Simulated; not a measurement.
Reactions of `[NH2][Ti]([Cl])([Cl])[Cl]`.

Gas-phase electronic energies from the program, PBE0-D4/def2-TZVP geometries. CCSD(T)/CBS adds triple-zeta CCSD(T) − MP2 to the extrapolated MP2 energy (def2 sets, frozen cores). This one scheme is used for every species. Functionals use def2-TZVPP. B3LYP here is the variant with VWN-RPA as its local correlation; programs differ in this. def2 core potentials past Kr. For Se, Ti, Y outer-core shells are correlated without core-valence functions, which leaves a few kJ/mol of doubt a bond. Scalar relativity is left out up to krypton. Each species was taken in one conformer, which may not be the lowest.

```
                                                                                                     reaction  CCSD(T)/def2-SVP (kJ/mol)  HF/CBS(def2) (kJ/mol)  CCSD/CBS(def2) (kJ/mol)  B3LYP-D4 (kJ/mol)  CCSD(T)/CBS(def2) (kJ/mol)
                                   `[NH2][Ti]([Cl])([Cl])[Cl]` + `C[SeH]` → `C[Se][Ti]([Cl])([Cl])[Cl]` + NH₃                        -29                      1                      -25                -32                         -39
`[NH2][Ti]([Cl])([Cl])[Cl]` + `[NH2][AlH][CH2][SiH3]` → `[NH2][Ti]([NH2])([Cl])[Cl]` + `[SiH3][CH2][AlH][Cl]`                         -2                     -5                       -4                  5                           1
            `[NH2][Ti]([Cl])([Cl])[Cl]` + `[OH][Y]([F])[F]` → `[OH][Ti]([Cl])([Cl])[Cl]` + `[NH2][Y]([F])[F]`                         24                     24                       28                 21                          28
                                             `[NH2][Ti]([Cl])([Cl])[Cl]` + HCl → titanium tetrachloride + NH₃                        -61                    -63                      -61                -70                         -68
```

Largest T1 diagnostic: 0.025, for `[Cl][Ti]([Cl])([Cl])[Cl]`.

Wall-clock times of runs on species here (2 to 12 atoms): PBE0-D4/def2-TZVPP single point (12 runs), 0.2 to 12 s each on 2 to 4 threads, plus one NVIDIA H100 GPU for one of the runs; PBE0-D4/def2-TZVP vibrational analysis (12 runs), 1.5 s to 5.2 min each on 2 to 4 threads, plus one NVIDIA H100 GPU for one of the runs. They ran on various AMD EPYC, Arm Neoverse and Intel Xeon processors (where recorded). Some hosts and some GPUs were shared, so the times are rough. The program was a development build.
